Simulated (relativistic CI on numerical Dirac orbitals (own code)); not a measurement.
## Mc V: q coefficients and field-shift factors

These numbers are calculated, not measured: Dirac-Coulomb-Breit CI, separate exchange-only KLI orbitals for each configuration, valence Slater integrals scaled by 0.85, P86 correlation energy added to each configuration, derivatives by finite differences, QED left out (own radial code, finite nucleus).

CI space (outside the closed core [Rn] 5f14): 6d¹⁰7s, 6d⁹7s², 6d¹⁰7p, 6d¹⁰7d, 6d⁹7s7p, 6d⁹7s6f. Double excitations out of closed p, d and f shells are left out; levels of such configurations are missing from the list, as are those of other unlisted configurations, and high levels can miss mixing partners.

With x = (α/α₀)² − 1 an excitation energy changes as ω = ω₀ + qx; K = 2q/ω₀ is the relative enhancement. Terms are leading LS components, so labels can repeat. The field-shift factor is F = δν/δ⟨r²⟩ for the transition from the lowest level.

Lowest level 6d¹⁰7s ²S1/2.

```csv
Level,ω₀ (cm⁻¹),q (cm⁻¹),K,F (GHz/fm²)
6d⁹7s² ²D5/2,39000.3,-287400,-14.7,2350
6d⁹7s² ²D3/2,76501.0,-261200,-6.83,2440
6d¹⁰7p ²P°1/2,94365.7,55370,1.17,-1660
6d⁹7s7p ⁴P°5/2,117002.8,-228700,-3.91,613
6d⁹7s7p ⁴F°7/2,128083.2,-219400,-3.43,594
6d⁹7s7p ²F°5/2,131324.0,-212100,-3.23,541
6d⁹7s7p ⁴D°3/2,131985.8,-207400,-3.14,503
6d⁹7s7p ⁴F°3/2,156573.1,-197700,-2.52,670
6d¹⁰7p ²P°3/2,168861.7,129200,1.53,-1630
6d⁹7s7p ²F°5/2,169769.8,-187800,-2.21,607
6d⁹7s7p ⁴D°1/2,174095.7,-170900,-1.96,590
6d⁹7s7p ²P°3/2,174916.7,-96860,-1.11,194
6d⁹7s7p ⁴F°9/2,193943.8,-60370,-0.623,161
```

At this charge configurations can still be misplaced by up to about 7 % of their energy. Levels and lines within the n = 5 or 6 shells can be off by up to 10 % or somewhat more, and those that change n by about 2 %, since core polarisation is missing.
